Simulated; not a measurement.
W(NEt)Br4 (C₂H₅Br₄NW). Total charge 0; triplet. Geometry r2SCAN-D4/def2-SVP; atoms count from 1.

```
atom    x (Å)    y (Å)    z (Å)
  W1  -1.2260  -1.1948   0.8428
  N2  -0.0199  -0.0166   0.5132
  C3   0.9670   0.9414   0.1467
  C4   1.0945   1.0683  -1.3681
  H5   0.6908   1.9098   0.6035
  H6   1.9274   0.6338   0.6004
  H7   1.8660   1.8124  -1.6158
  H8   1.3784   0.1047  -1.8161
  H9   0.1409   1.3890  -1.8128
Br10  -1.4728  -1.2747   3.3530
Br11   0.0146  -3.3774   1.0941
Br12  -1.9478  -2.0595  -1.4100
Br13  -3.4133   0.0635   0.8691
```

In the def2 sets W takes a core potential; there is no spin–orbit coupling. At PBE0-D4/def2-TZVP a singlet of charge 0 lies 1.47 eV below the triplet, each at its own geometry.

Question: Estimate the Mulliken populations from the PBE0/def2-TZVP orbitals of the program.

Answer: 
| atom | charge (e) | spin (α − β) | d electrons |
| --- | --- | --- | --- |
| W1 | 0.99 | 0.99 | 4.01 |
| N2 | -0.29 | -0.14 | – |
| C3 | -0.10 | 0.00 | – |
| C4 | -0.36 | 0.00 | – |
| H5 | 0.14 | 0.00 | – |
| H6 | 0.14 | 0.00 | – |
| H7 | 0.14 | 0.00 | – |
| H8 | 0.14 | 0.00 | – |
| H9 | 0.14 | 0.00 | – |
| Br10 | -0.23 | 0.31 | – |
| Br11 | -0.24 | 0.29 | – |
| Br12 | -0.24 | 0.27 | – |
| Br13 | -0.24 | 0.29 | – |
Mulliken values depend strongly on the basis.

Question: Where does the spin sit?

Answer: Summed by element: W 0.99, N -0.14, C 0.00, H -0.01, Br 1.16, of 2 unpaired in all. Largest on single atoms: W1 0.99, Br10 0.31, Br13 0.29.

Question: And the Mayer bond orders between heavy atoms (over 0.3)?

Answer: W1–N2 2.24 (1.72 Å); W1–Br10 0.79 (2.52 Å); W1–Br11 0.80 (2.52 Å); W1–Br12 0.82 (2.52 Å); W1–Br13 0.80 (2.52 Å); N2–C3 0.89 (1.42 Å); C3–C4 1.00 (1.53 Å).
